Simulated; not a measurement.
Kinetic energies: the exact non-interacting value of the Kohn-Sham orbitals and orbital-free approximations, as 100 (|E| - |E exact|)/|E exact|, negative where the magnitude is too small. Species: Ba2+ [Xe]; Bi [Hg] 6p3; He [He]. Calculated with a radial shooting solver on a logarithmic mesh with Libxc functionals: non-relativistic Kohn-Sham, exchange-only PBE, spin-polarised, spherical densities, point nucleus. Every spin shell is full or empty, so the densities are truly spherical. Functionals are evaluated on that one density, not self-consistently.

functional          Ba2+       Bi       He
exact (hartree)  7882.21  20094.2  2.85204
Thomas-Fermi       -5.15    -4.55   -11.52
TF + vW/9          -0.70    -0.67    -0.41
TF + vW/5          +2.86    +2.44    +8.48
LC94               +0.04    +0.03    -0.71
APBEK              +0.08    +0.05    -0.76
revAPBEK           +0.25    +0.19    +0.12
Perdew 92          -0.69    -0.66    -0.39
Thakkar            -0.64    -0.78    -0.38
Pearson            -0.92    -0.82    -5.18
LKT               +18.35   +15.70   +58.50

Time and hardware: 3 timed runs behind this took 0.12 to 0.49 s of wall time each, on one thread (processor not recorded).
